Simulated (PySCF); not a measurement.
Al2(mu-NH2)2(F)4 (Al₂F₄H₄N₂), SMILES [NH2][Al]([F])[F].[NH2][Al]([F])[F] (of the two monomers; the molecule is their bridged dimer), neutral, multiplicity 1.

Coordinates come from a B3LYP-D3(BJ)/def2-SVP optimisation. The isomer is the one that the SMILES or the coordinates give; other isomers of the formula were not compared. The values are those of a single conformer.

Two levels are set side by side: PBE/def2-TZVP (PySCF) and PBE0/def2-TZVP (PySCF). Same geometry, gas phase. Differences are taken from unrounded values.

```tsv
quantity	PBE0	PBE	PBE minus PBE0
orbital gap (eV)	9.51	6.97	-2.54
highest occupied level (eV)	-10.04	-8.34	1.70
lowest empty level (eV)	-0.53	-1.37	-0.84
```

PBE's occupied levels lie high since its potential decays too fast outside the molecule; exact exchange lowers them and widens the gap. Differences between two approximate levels are no errors against the true value.

Rough cost on one machine, each run with all the roots and properties that it gave: PBE0 against PBE within a factor of 2.
